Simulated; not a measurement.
All-electron atom: Ac+ in [Rn] 6d1 7p1 (not the ground configuration). All-electron calculation, scalar-relativistic Kohn-Sham, PBEsol, spin-polarised, spherical densities, point nucleus; open shells are filled with parallel spins first (spin-orbit coupling, left out, can overturn this in heavy ions). Program: a radial shooting solver on a logarithmic mesh with Libxc functionals.

Radial electron density D(r) = 4 pi r^2 rho(r):

r (bohr)  D(r) (e/bohr)   spin D(r)
0.001757          38.45  -0.0000583
0.002078          46.81  -0.0000691
0.002439          55.89  -0.0000798
0.002862          66.00  -0.0000901
0.003385          77.46  -0.0000987
0.003973          88.81   -0.000103
0.0047            100.5  -0.0000992
0.005515          110.8  -0.0000837
0.006472          119.2  -0.0000509
0.007656          125.1  0.00000988
0.008984          127.3    0.000101
0.01054           125.9    0.000232
0.01247           121.5    0.000420
0.01464           116.1    0.000652
0.01718           112.4    0.000933
0.02032           113.5     0.00128
0.02384           121.6     0.00166
0.02798           136.2     0.00211
0.0331            154.8     0.00274
0.03884           168.9     0.00364
0.04558           173.0     0.00510
0.05392           164.1     0.00751
0.06327           148.6      0.0107
0.07425           137.4      0.0143
0.08784           140.3      0.0168
0.1031            154.6      0.0160
0.1219            165.3      0.0106
0.1431            155.9     0.00323
0.1679            128.9  -0.0000903
0.1986            103.3     0.00731
0.2331            99.93      0.0231
0.2735            111.7      0.0349
0.3236            115.8      0.0286
0.3797            98.30     0.00879
0.4456            69.56   -0.000279
0.5271            46.64      0.0239
0.6186            37.78      0.0669
0.726             34.29      0.0894
0.8588            28.34      0.0642
1.008             20.39      0.0191
1.183             13.81     0.00870
1.399             9.948      0.0712
1.642             7.920       0.184
1.927             6.028       0.301
2.279             3.889       0.388
2.674             2.185       0.431
3.164             1.104       0.448
3.713            0.6479       0.449
4.357            0.4663       0.421
5.154            0.3393       0.333
6.048            0.2101       0.209
7.097            0.1010       0.101
8.396           0.03482      0.0348
9.853          0.009168     0.00917
11.56          0.001641     0.00164
13.68         0.0001662    0.000166

D(r) has 4 maxima, at r = 0.00913, 0.0445, 0.124, 0.308 bohr, and minima at 0.0182, 0.0785, 0.220 bohr, inside which lie 1.85, 10.89, 30.13 electrons.

Cost: the calculation behind this took 0.34 s of wall time on one thread of Arm Neoverse V2. The host was shared, so the time is rough.
